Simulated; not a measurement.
Np+, 92 electrons, occupied as [Rn] 5f4 6d0.75 7s1.25 (fractional occupations, a model configuration). Method: scalar-relativistic Kohn-Sham, XLYP, spin-unpolarised, spherical densities, finite nucleus; Fermi nuclear charge, rms radius 5.7436 fm; computed with a radial shooting solver on a logarithmic mesh with Libxc functionals.

Normalised radial functions P(r) = r R(r), r in bohr:

r	5d	6s
0.0007404	0.0000	0.0571
0.001187	0.0000	0.0768
0.001918	0.0002	0.1001
0.003076	0.0005	0.1221
0.00497	0.0019	0.1332
0.007968	0.0064	0.1141
0.01288	0.0213	0.0392
0.02065	0.0644	-0.0912
0.0331	0.1708	-0.1966
0.05349	0.3634	-0.0922
0.08575	0.4946	0.2163
0.1386	0.1577	0.1566
0.2222	-0.5825	-0.3584
0.3591	-0.3934	0.0395
0.5756	0.8946	0.5364
0.9303	1.1490	-0.5457
1.491	0.3985	-0.9607
2.41	0.0382	-0.3192
3.864	0.0007	-0.0265
6.245	0.0000	-0.0003
10.01	0.0000	0.0000

5d: eigenvalue -110.93 eV, 2 radial nodes at r = 0.154, 0.419 bohr, <r> = 0.862 bohr, 90 % of the charge inside 1.25 bohr. 6s: eigenvalue -56.197 eV, 5 radial nodes at r = 0.0151, 0.0622, 0.160, 0.352, 0.762 bohr, <r> = 1.44 bohr, 90 % of the charge inside 2.04 bohr.

Time and hardware: the run behind this needed 0.22 s on one thread (processor not recorded).
